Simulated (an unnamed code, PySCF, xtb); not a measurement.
Energy difference R1 → P1, each structure at its B3LYP-D3(BJ)/def2-TZVP stationary point, reached from a drawn start; harmonic modes at that level show minima.
R1, BH7O2Sn (SMILES B[O][SnH3].O) (charge 0, multiplicity 1, Z-matrix in Å and degrees):
```
O
B 1 1.3405
H 2 1.1999 1 118.11
H 2 1.2033 3 120.69 1 -179.88
Sn 1 2.0288 2 127.21 3 179.96
H 5 1.6972 1 106.06 2 -117.57
H 5 1.7004 6 116.15 1 116.98
H 5 1.7129 6 112.82 7 131.32
H 1 1.9526 2 139.44 3 3.99
O 9 0.9714 1 136.35 2 176.10
H 10 0.9622 9 106.01 1 121.78
```
P1, BH7O2Sn (SMILES BO.[OH][SnH3]) (charge 0, multiplicity 1, Z-matrix in Å and degrees):
```
O
H 1 0.9621
Sn 1 2.0070 2 114.34
H 3 1.6978 1 102.62 2 -162.94
H 3 1.7063 4 114.38 1 115.98
H 3 1.7113 4 113.73 5 130.41
H 1 1.7448 2 115.33 3 144.68
O 7 0.9833 1 171.37 2 -133.23
B 8 1.3383 7 113.48 1 -0.66
H 9 1.1954 8 118.58 7 180.00
H 9 1.2055 10 120.79 8 -180.00
```

```json
[
 {"level": "GFN1-xTB", "reaction energy (kJ/mol)": "-0.5"},
 {"level": "HF/def2-SVPD", "reaction energy (kJ/mol)": "2.7"},
 {"level": "HF/def2-TZVPPD", "reaction energy (kJ/mol)": "0.4"},
 {"level": "HF/def2-QZVPPD", "reaction energy (kJ/mol)": "0.5"},
 {"level": "PBE-D3(BJ)/def2-TZVPPD", "reaction energy (kJ/mol)": "-4.5"},
 {"level": "BLYP-D4/def2-TZVPPD", "reaction energy (kJ/mol)": "-2.4"},
 {"level": "r2SCAN-D4/def2-TZVPPD", "reaction energy (kJ/mol)": "-1.7"},
 {"level": "BHLYP-D3(BJ)/def2-TZVPPD", "reaction energy (kJ/mol)": "-0.1"},
 {"level": "BHLYP-D4/def2-TZVPPD", "reaction energy (kJ/mol)": "0.1"},
 {"level": "CAM-B3LYP/def2-TZVPPD", "reaction energy (kJ/mol)": "-4.1"},
 {"level": "B2PLYP-D3(BJ)/def2-TZVPPD", "reaction energy (kJ/mol)": "-1.0"},
 {"level": "CCSD/def2-TZVPPD", "reaction energy (kJ/mol)": "1.2"},
 {"level": "CCSD(T)/def2-SVPD", "reaction energy (kJ/mol)": "1.8"},
 {"level": "CCSD(T)/def2-TZVPPD", "reaction energy (kJ/mol)": "1.0"}
]
```

P less R. No zero-point or thermal terms; no spin–orbit coupling. One arrangement of each flexible species, with no search for the lowest. No counterpoise correction.

Correlated levels freeze the cores. In cc and def2 sets filled d and f shells under p-block atoms count as core.

Run with the unnamed code (Gaussian basis) for Hartree–Fock, density functionals and correlated methods; PySCF for the D3/D4 terms; xtb for the GFN methods. No computed number here is a measurement. Elements past Kr take the def2 small-core potentials, without spin–orbit coupling.

The unnamed code is a first-principles code.
